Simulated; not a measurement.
Reactions of CH₈O₂Si₂ (`CO[SiH2][SiH2]O`).

Computed with an electronic-structure code on PBE0-D4/def2-TZVP structures; ΔE is electronic, products minus reactants. CCSD(T)/CBS adds triple-zeta CCSD(T) − MP2 to the extrapolated MP2 energy (def2 sets, frozen cores). This one scheme is used for every species. Functionals use def2-TZVPP. B3LYP here is the variant with VWN-RPA as its local correlation; programs differ in this. Elements past krypton have def2 core potentials. For Sb, Sn outer-core shells are correlated without core-valence functions, which leaves a few kJ/mol of doubt a bond. One conformer a species, not always the lowest.

```tsv
reaction	CCSD(T)/CBS(def2) (kJ/mol)
`CO[SiH2][SiH2]O` + H–F → `O[SiH2][SiH2]F` + CH₃OH	-33
`CO[SiH2][SiH2]O` + `CS[Si]N` → `CO[SiH2][SiH2]N` + `CS[Si]O`	14
`CO[SiH2][SiH2]O` + `[OH][SnH3]` → `O[SiH2][O][SnH3]` + `CO[SiH3]`	?
`CO[SiH2][SiH2]O` + `N[SiH](O)[SbH2]` → `CO[SiH](O)[SiH2]O` + `N[SiH2][SbH2]`	?
`CO[SiH2][SiH2]O` + `OC[BH][AlH2]` → `OC[SiH2]O` + `CO[SiH2][BH][AlH2]`	10
`CO[SiH2][SiH2]O` + acetic acid → `CO[SiH2]OC(C)=O` + silanol	-112
```

Problem. Fill in the missing values. (Estimate.)

Solution. The calculation gave: `CO[SiH2][SiH2]O` + `[OH][SnH3]` → `O[SiH2][O][SnH3]` + `CO[SiH3]`: -147.7 kJ/mol; `CO[SiH2][SiH2]O` + `N[SiH](O)[SbH2]` → `CO[SiH](O)[SiH2]O` + `N[SiH2][SbH2]`: +4.6 kJ/mol.

Largest T1 diagnostic: 0.015, for `CC(=O)O`.

Wall-clock times of runs on species here (2 to 15 atoms): PBE0-D4/def2-TZVPP single point (19 runs), 0.15 to 3.9 s each on 2 to 4 threads, plus one NVIDIA H100 GPU for 2 of the runs; PBE0-D4/def2-TZVP vibrational analysis (13 runs), 1.2 s to 2.7 min each on 2 to 4 threads. They ran on various AMD EPYC, Arm Neoverse and Intel Xeon processors (where recorded). Some hosts and some GPUs were shared, and the program was a development build.
